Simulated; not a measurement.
`[CH3][AlH][CH3]` + `CB[SiH2]Cl` → `CB(C)[SiH2]Cl` + `[CH3][AlH2]`  (formal exchange of groups at a C–Al bond)

Calculated with an electronic-structure code (gas phase, PBE0-D4/def2-TZVP geometries, no zero-point term in ΔE). CBS: MP2 limit from def2 TZ/QZ plus the TZ coupled-cluster correction, frozen cores. This one scheme is used for every species. DFT in def2-TZVPP. One conformer a species, not always the lowest.

```tsv
level	ΔE (kcal/mol)	difference from CCSD(T)/CBS
PBE-D4	-3.5	-0.8
ωB97X-V	-3.1	-0.4
PBE	-2.6	0.1
r2SCAN	-2.7	0.0
SCS-MP2/def2-TZVPP	-2.6	0.1
CCSD(T)/def2-TZVPP	-2.8	-0.1
HF/def2-QZVPP	-2.0	0.7
MP2/def2-QZVPP	-2.7	0.0
HF/CBS(def2)	-2.0	0.7
CCSD/CBS(def2)	-2.5	0.2
CCSD(T)/CBS	-2.7	0
```

Largest T1 diagnostic among the species: 0.010.

The D4 term adds −1.3 kcal/mol with B3LYP and −0.7 kcal/mol with PBE0; it sums over pairs of atoms, weighted by their polarisabilities, and B3LYP, whose exchange is more repulsive, gets the larger term.

B3LYP here is the variant with VWN-RPA as its local correlation; programs differ in this.

CCSD(T)/CBS has its own doubt, a few kJ/mol and more with outer-core shells, so smaller differences from it don't rank the levels.

Wall-clock times of runs on species here (7 to 13 atoms): PBE-D4/def2-TZVPP single point (4 runs), 1.3 to 3.9 s each on 2 to 4 threads; CCSD(T)/def2-QZVPP single point, 6.2 min on 2 threads. The processor was Arm Neoverse V1 (where recorded). Some hosts were shared, and the program was a development build.
